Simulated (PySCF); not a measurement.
Cl$_{3}$Ti, doublet, at a GFN2-xTB geometry (such geometries of metal compounds can be far from the true shape); HF/6-31G, IEF-PCM(water) run with PySCF.

This input is right and runs as meant.

Here is a job for PySCF.
```python
from pyscf import gto, scf, solvent

mol = gto.Mole()
mol.atom = '''
    Ti   -0.073982   -0.256954   -0.181981
    Cl    2.028712   -0.137516   -0.382595
    Cl   -0.770266   -0.829270    1.732040
    Cl   -1.162704    1.299315   -1.113940
'''
mol.basis = '6-31g'
mol.charge = 0
mol.spin = 1
mol.verbose = 4
mol.build()

mf = scf.UHF(mol)
mf = mf.PCM()
mf.with_solvent.method = 'IEF-PCM'
mf.with_solvent.eps = 78.3553
mf.kernel()
```

It converges to -2226.96260 Eh.

Edit:
```diff
 mf.with_solvent.method = 'IEF-PCM'
-mf.with_solvent.eps = 78.3553
+mf.with_solvent.eps = 'water'
 mf.kernel()
```

What does the program do after this edit?

Eps was given the solvent's name. The program stops before any SCF cycle: `TypeError: unsupported operand type(s) for -: 'str' and 'float'`.

Edit:
```diff
 mf = scf.UHF(mol)
-mf = mf.PCM()
-mf.with_solvent.method = 'IEF-PCM'
-mf.with_solvent.eps = 78.3553
+mf.PCM()
 mf.kernel()
```

What does the program do after this edit?

mf.PCM() returns a new object, which wasn't kept. The run ends without an error, but with the wrong result: -2226.94312 Eh against -2226.96260 Eh for the correct input (12.22 kcal/mol).
